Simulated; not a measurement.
Task: Coulomb parameter of the 4d shell of the molybdenum ion Mo3+ in the model configuration [Kr] 4d2 5p1, as a second difference U = [E(n + 0.25) + E(n - 0.25) - 2 E(n)] / (0.25)^2 with all orbitals relaxed. "Bare": the charge of the atom changes with n. "Screened": the 5p shell takes up the change at fixed total charge, which measures U(4d,4d) + U(5p,5p) - 2 U(4d,5p). All-electron calculation, scalar-relativistic Kohn-Sham, SCAN, spin-unpolarised, spherical densities, finite nucleus; meta-GGA in the generalised Kohn-Sham scheme; Fermi nuclear charge, rms radius 4.4091 fm. Program: a radial shooting solver on a logarithmic mesh with Libxc functionals. Estimate both.

Result: U(bare) = 12.881 eV, U(screened by 5p) = 1.927 eV, against the Slater integral F0(4d,4d) = 15.892 eV with frozen orbitals.

Timing: 5 timed runs behind this took 0.11 to 0.12 s of wall time each (median 0.12 s), on one thread (processor not recorded).
